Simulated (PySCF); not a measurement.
Static response to an electric field

Compound: C5H8O2Si.
Geometry (GFN2-xTB, Å), atoms numbered from 1 in this order:
```
atom  x, y, z in Å
Si1    2.964   -0.301   -0.086
O2     1.717    0.728    0.209
C3     0.427    0.407    0.130
C4    -0.560    1.260    0.375
C5    -2.008    0.867    0.280
C6    -2.112   -0.575   -0.121
C7    -1.048   -1.328   -0.340
O8     0.248   -0.905   -0.233
H9     2.921   -0.787   -1.464
H10    4.046    0.637    0.167
H11    2.940   -1.429    0.844
H12   -0.317    2.271    0.654
H13   -2.528    1.500   -0.452
H14   -2.511    1.029    1.243
H15   -3.097   -0.998   -0.230
H16   -1.087   -2.368   -0.629
```

Level: PBE0/def2-SVPD (PySCF), static field, nuclei fixed, core orbitals frozen in the response. The polarisability tensor in these axes (au):

```
x   112.88  -8.05  -2.63
y    -8.05  86.48   5.98
z    -2.63   5.98  66.88
```

Question: Diagonalise the tensor; give its mean and Δα, where Δα² is half the sum of the squared differences of the eigenvalues.

Answer: Principal values 65.20, 85.55 and 115.50 au; mean 88.75 au = 13.15 Å³ = 14.63 × 10⁻⁴⁰ C²·m²/J; Δα = 43.83 au (49 % of the mean).

Question: What is the dipole moment, and where does it point?

Answer: (-0.77, -0.67, -0.18) D, 1.04 D in size, pointing from the negative to the positive side. Measured along this direction, the outermost atoms are H10 at the negative end and H15 at the positive end.

Question: Rayleigh depolarisation ratio (linearly polarised light, static tensor)?

Answer: ρ = 3Δα²/(45ᾱ² + 4Δα²) = 5762.4/(354436 + 7683.1) = 0.0159.

Question: What would n − 1 = 2πNα be for an ideal gas of these molecules at 273.15 K and 1 atm, electronic part alone?

Answer: N = p/kT = 2.6868 × 10¹⁹ cm⁻³, so n − 1 = 2π × N × 13.15 × 10⁻²⁴ cm³ = 2220 × 10⁻⁶ at long wavelengths.

Question: Traceless (Buckingham) quadrupole moment about the centre of nuclear charge: eigenvalues?

Answer: -5.79, -0.26, 6.05 D·Å. The values depend on the origin, since the dipole doesn't vanish. The electronic extent ⟨r²⟩ about the same centre is 1267 bohr², a root-mean-square distance of 2.28 Å for the 68 electrons.

Question: Molar refractivity from α?

Answer: Lorentz–Lorenz: R = (4π/3)N_A α = 2.5225 cm³/(mol·Å³) × 13.15 Å³ = 33.2 cm³/mol, in the limit of long wavelengths.

One conformer (not necessarily the lowest) at the GFN2-xTB geometry, without solvent, vibrations or thermal averaging.

The run behind these numbers computed excited states as well. On Arm Neoverse N1, one thread, on a shared host, this took 77 s (with the writing of density and orbital grids) and 0.97 GiB of memory at its peak.
